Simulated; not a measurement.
Og10+, 108 electrons, occupied as [Xe] 4f14 5d10 5f14 6s1 6p6 6d9 (not the ground configuration).

All-electron calculation, scalar-relativistic Kohn-Sham, PBEsol, spin-polarised, spherical densities, finite nucleus; open shells are filled with parallel spins first (spin-orbit coupling, left out, can overturn this in heavy ions); Fermi nuclear charge, rms radius 6.14 fm (estimated from 0.836 A^(1/3) + 0.57 fm). Program: a radial shooting solver on a logarithmic mesh with Libxc functionals.

Energy parts (hartree):
| part | energy |
|---|---|
| total | -54112.7095 |
| kinetic | 75499.6916 |
| electron-nucleus | -147113.1957 |
| Hartree | 18239.8432 |
| exchange-correlation | -739.0485 |

Orbitals (lengths in bohr, moments of r in powers of bohr; r(max) is where P^2 peaks):
| orbital | occ. | eigenvalue (hartree) | r(max) |
|---|---|---|---|
| 1s up | 1 | -8186.665 | 0.004490 |
| 1s down | 1 | -8186.656 | 0.004490 |
| 2s up | 1 | -1718.345 | 0.03069 |
| 2s down | 1 | -1718.337 | 0.03069 |
| 2p up | 3 | -1237.753 | 0.02960 |
| 2p down | 3 | -1237.746 | 0.02960 |
| 3s up | 1 | -470.9327 | 0.09000 |
| 3s down | 1 | -470.9266 | 0.09000 |
| 3p up | 3 | -343.7122 | 0.1006 |
| 3p down | 3 | -343.7063 | 0.1006 |
| 3d up | 5 | -275.1153 | 0.08394 |
| 3d down | 5 | -275.1086 | 0.08394 |
| 4s up | 1 | -142.4769 | 0.2001 |
| 4s down | 1 | -142.4682 | 0.2001 |
| 4p up | 3 | -101.4172 | 0.2291 |
| 4p down | 3 | -101.4081 | 0.2291 |
| 4d up | 5 | -75.39816 | 0.2324 |
| 4d down | 5 | -75.38797 | 0.2324 |
| 4f up | 7 | -52.35670 | 0.1948 |
| 4f down | 7 | -52.34709 | 0.1948 |
| 5s up | 1 | -43.25876 | 0.3961 |
| 5s down | 1 | -43.24301 | 0.3961 |
| 5p up | 3 | -29.36438 | 0.4616 |
| 5p down | 3 | -29.34713 | 0.4616 |
| 5d up | 5 | -19.65957 | 0.5058 |
| 5d down | 5 | -19.63661 | 0.5057 |
| 6s up | 1 | -13.30689 | 0.7638 |
| 6s down | 0 | -13.25313 | 0.7634 |
| 5f up | 7 | -10.92906 | 0.5441 |
| 5f down | 7 | -10.89793 | 0.5436 |
| 6p up | 3 | -9.14308 | 0.9246 |
| 6p down | 3 | -9.08845 | 0.9247 |
| 6d up | 5 | -6.13456 | 1.106 |
| 6d down | 4 | -6.08859 | 1.107 |

The highest occupied level is 6d down at -165.68 eV. The configuration is held as typed, so some empty levels lie below it. Spin moment in Bohr magnetons: 2. The spin density at the nucleus is 32512 e/bohr^3 (1s 95, 2s 17, 3s 17, 4s 7, 5s 7, 6s 32368). The electron density at the nucleus is 7.169e+07 e/bohr^3 (large components only). Summed over all electrons, <r^2> = 34.59 bohr^2, which gives a Langevin (diamagnetic) susceptibility term of -27.4 x 10^-6 cm^3/mol.

Cost: the run behind this needed 0.37 s on one thread (processor not recorded).
